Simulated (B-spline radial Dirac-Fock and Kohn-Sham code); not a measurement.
# Form factor and incoherent scattering function of Pa³³⁺

System: Pa³³⁺ in the configuration [Kr] 4d10 4f12.

Level of theory: relativistic Hartree-Fock (Dirac-Fock) wave functions, averaged over the configuration; a radial atomic solver. f₀ is the Fourier transform of the spherical electron density, S the Waller-Hartree incoherent function, and s = sin θ/λ.

```csv
s (Å⁻¹),f₀,S
0,58.000,0.000
0.05,57.918,0.058
0.1,57.671,0.233
0.15,57.264,0.520
0.2,56.701,0.915
0.25,55.990,1.411
0.3,55.138,2.001
0.35,54.156,2.673
0.4,53.055,3.419
0.45,51.848,4.228
0.5,50.549,5.088
0.6,47.726,6.923
0.7,44.701,8.846
0.8,41.581,10.791
0.9,38.469,12.709
1,35.449,14.567
1.1,32.589,16.347
1.2,29.940,18.042
1.4,25.381,21.183
1.6,21.839,24.038
1.8,19.205,26.664
2,17.281,29.096
2.5,14.254,34.370
3,12.142,38.478
3.5,10.221,41.575
4,8.523,43.951
5,6.203,47.407
6,5.058,49.823
```

f₀ starts at the number of electrons, 58, and has fallen to half at s ≈ 1.24 Å⁻¹. The sum of ⟨r²⟩ over the electrons is 4.479 bohr².

Values without a named source are computed, but for edge energies of neutral atoms, which are taken from tables.
